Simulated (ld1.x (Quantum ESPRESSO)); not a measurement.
Np, RRKJ: configuration errors across variants

ld1.x (Quantum ESPRESSO) 7.5 input, shortened:

```
&input
   title='Np', zed=93., rel=1, dft='PZ', iswitch=3,
   config='[Rn] 5f4 6d1 7s2 7p0'
 /
 &inputp
   pseudotype=2, tm=.false., lloc=0,
   nlcc=.false.
 /
4
7P  2  1   0.00   0.00  4.00  4.00  0.0
6D  3  2   1.00   0.00  4.20  4.20  0.0
5F  4  3   4.00   0.00  1.30  1.30  0.0
7S  1  0   2.00   0.00  3.05  3.05  0.0
 &test
   configts(1)='5f4 6d1 7s2 7p0'
 /
```

All-electron excitation energies from the reference (eV): (1) 5f4 6d1 7s1 7p0 7.048; (2) 5f4 6d1 7s0 7p0 19.605; (3) 5f4 6d0 7s0 7p0 38.180; (4) 5f4 6d0 7s2 7p1 1.644; (5) 5f3 6d0 7s0 7p0 72.629; (6) 5f4 6d1 7s0 7p1 11.294; (7) 5f4 6d1 7s1 7p1 3.376; (8) 5f4 6d1 7s2 7p0 spin -2.263; (9) 5f4 6d1 7s1 7p0 spin 4.204.

Spin tests fill each open shell by Hund’s rule, majority spin first.

Tests that are not counted but printed errors over 1 eV. “wave 7s (bound): rc 3.05 bohr becomes 7s (bound): rc 2.24 bohr”: 5f4 6d1 7s2 7p0 (spin-polarised) (solver errors, printed error -6.9 eV); 5f4 6d1 7s1 7p0 (spin-polarised) (solver errors, printed error -267 eV).

5 further variants failed, have other tests or too few solved ones, and are left out.

Errors AE − PS in meV (a dash: test not solved or not reliable):

| change | (1) | (2) | (3) | (4) | (5) | (6) | (7) | (8) | (9) | bound ghosts |
| --- | --- | --- | --- | --- | --- | --- | --- | --- | --- | --- |
| base | +7.0 | +69 | +458 | +29 | -527 | +24 | -0.1 | +5775 | +6248 | none |
| wave 5f (bound): rc 1.30 bohr becomes 5f (bound): rc 0.84 bohr | +7.0 | +69 | +457 | +29 | -545 | +24 | -0.1 | +5723 | +6196 | none |
| wave 6d (bound): rc 4.20 bohr becomes 6d (bound): rc 4.54 bohr | +4.3 | +51 | +526 | +50 | -349 | +16 | -1.3 | +5743 | +6216 | none |
| wave 7s (bound): rc 3.05 bohr becomes 7s (bound): rc 2.24 bohr | +39 | +105 | +460 | +90 | -1074 | +41 | +12 | – | – | none |
| type TM semilocal; local potential the d channel | +9.6 | +89 | +440 | +19 | -208 | +42 | +3.1 | +5826 | +6297 | none |
| all radii scaled by about 1.34 (s 4.10, p 5.38, d 5.64, f 1.74 bohr) | -12 | -59 | +839 | +138 | +397 | -55 | -13 | +5567 | +6066 | none |

**Question.** Give the same row for: core correction a·sin(br)/r model core inside 1.12 bohr.

**Answer.** -12, -79, -234, -18, -1887, -42, -11, +312, +308; bound ghosts: none.

Time and hardware: 7 timed runs behind this took 2.6 to 3.8 s of wall time each (median 2.8 s), on one thread (processor not recorded).
